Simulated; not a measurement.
Reactions of `C=C([SiH3])CF`.

Gas-phase electronic energies from the program, PBE0-D4/def2-TZVP geometries. CBS: MP2 limit from def2 TZ/QZ plus the TZ coupled-cluster correction, frozen cores. This one scheme is used for every species. For Br, Ga outer-core shells are correlated without core-valence functions, which leaves a few kJ/mol of doubt a bond. Scalar relativity is left out up to krypton. Each species was taken in one conformer, which may not be the lowest.

(1) Order these by ΔE at CCSD(T)/CBS, lowest first. (Best estimate.)
A. `C=C([SiH3])CF` + NH₃ → `C=C(N)[SiH3]` + fluoromethane
B. `C=C([SiH3])CF` + H₂ → `C=CCF` + SiH₄
C. `C=C([SiH3])CF` + `[OH][GaH][Br]` → `[SiH3][O][GaH][Br]` + `C=CCF`
D. `C=C([SiH3])CF` + `COC(C)F` → `CC(F)OCCF` + `C=C[SiH3]`
E. `C=C([SiH3])CF` + `C=CS` → `C=CS[SiH3]` + `C=CCF`
F. `C=C([SiH3])CF` + `S[SiH2]Cl` → `[SiH3]S[SiH2]Cl` + `C=CCF`
G. `C=C([SiH3])CF` + `OCS[SiH3]` → `[SiH3]OCS[SiH3]` + `C=CCF`

Largest T1 diagnostic: 0.012, for `C=C(N)[SiH3]`.

## Answers

(1) C (-99.5 kJ/mol), G (-83.3 kJ/mol), F (-64.5 kJ/mol), E (-56.0 kJ/mol), B (-21.0 kJ/mol), D (+1.4 kJ/mol), A (+28.8 kJ/mol).

Wall-clock times of runs on species here: PBE0-D4/def2-TZVP vibrational analysis (15 runs), 0.15 s to 3.6 min each. They ran on 2 to 4 threads of various AMD EPYC, Arm Neoverse and Intel Xeon processors (where recorded). Some shared hosts; development build.
